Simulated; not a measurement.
Ideal-gas functions of `F[Si@H]1[SiH2][Si@@H]1Cl` at 298.15 K and 1 bar, from a frequency run at PBE0-D4/def2-TZVP.

Molar mass 142.74 g/mol, point group C1 (symmetry number 1), electronic degeneracy 1, moments of inertia 176.267, 460.653, 586.721 u Å². Harmonic wavenumbers (cm⁻¹, unscaled): 67, 101, 155, 158, 284, 322, 373, 436, 509, 534, 586, 609, 679, 733, 788, 883, 924, 2215, 2217, 2222, 2242.

Use S(trans) = R[1.5 ln M + 2.5 ln T − 1.1517]; rotational temperatures θ = 24.2544 K / I; S(rot) = R[ln(√π/σ · √(T³/θAθBθC)) + 1.5]; for each mode x = 1.438777 ν̃/T, S = R[x/(eˣ − 1) − ln(1 − e⁻ˣ)] and H = RT x/(eˣ − 1); 1 cm⁻¹ = 0.0119627 kJ/mol; R = 8.31446 J/(mol·K).

Q: By hand: the entropy, in J/(mol·K).

A: Translation 170.7. Rotation: θ = 0.1376, 0.0527, 0.0413 K, giving 122.0. Vibration, mode by mode: 17.74, 14.37, 10.92, 10.77, 6.32, 5.44, 4.47, 3.51, 2.66, 2.42, 1.98, 1.82, 1.39, 1.13, 0.91, 0.63, 0.53, 0.00, 0.00, 0.00, 0.00, in all 87.0. Electronic 0.0. Sum 379.7 J/(mol·K).

Q: By hand: H − E and G − E in kJ/mol, counted from the electronic energy.

A: Zero-point energy ½ × 17037 × 0.0119627 = 101.9; thermal vibration 14.2; translation, rotation and pV give 4 RT = 9.9. H − E = 126.0 kJ/mol, and G − E = 126.0 − 298.15 × 379.7/1000 = 12.8 kJ/mol.

Vibration gives 23 % of the entropy, 32.1 J/(mol·K) of it from the modes under 150 cm⁻¹: soft modes count most, and the harmonic formula is weakest for them. The sum counts one conformer and one mirror image; others add a mixing term.

Wall-clock times of runs on this molecule (9 atoms): PBE0-D4/def2-TZVP relaxation, 22 s; PBE0-D4/def2-TZVP vibrational analysis, 2.2 min. They ran on 4 threads of Arm Neoverse V2. The hosts were shared, so the times are rough. The program was a development build.
